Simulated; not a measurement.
Reaction (ligand exchange at the Si–O bond): `B[SiH2]OC` + NH₃ → `B[SiH2]N` + CH₃OH

Computed with an electronic-structure code on PBE0-D4/def2-TZVP structures; ΔE is electronic, products minus reactants. CBS: MP2 limit from def2 TZ/QZ plus the TZ coupled-cluster correction, frozen cores. This one scheme is used for every species. Functionals use def2-TZVPP. Each species was taken in one conformer, which may not be the lowest.

Q: Is it downhill or uphill in electronic energy at CCSD(T)/CBS, and by how much? (Best estimate.)

A: Computed: Uphill: ΔE = +46.5 kJ/mol.

Q: What do these levels give: PBE-D4, BLYP-D4, B2PLYP, r2SCAN, BHLYP, MP2/def2-TZVPP? (Best estimate.)

A: The calculation gave: PBE-D4 42.3, BLYP-D4 48.2, B2PLYP 47.2, r2SCAN 45.9, BHLYP 46.9, MP2/def2-TZVPP 47.7 kJ/mol.

Largest T1 diagnostic among the species: 0.011.

Leaving LDA and LC-ωPBE aside and taking each functional with its dispersion term where it has one, the values, not all of them listed here, spread over 7.4 kJ/mol, from HSE06-D4 to B97M-V.

Wall times of runs on species here: PBE0-D4/def2-TZVP vibrational analysis (4 runs), 7.5 s to 2.2 min each. They ran on 2 threads of various AMD EPYC and Arm Neoverse processors (where recorded). Some shared hosts; development build.
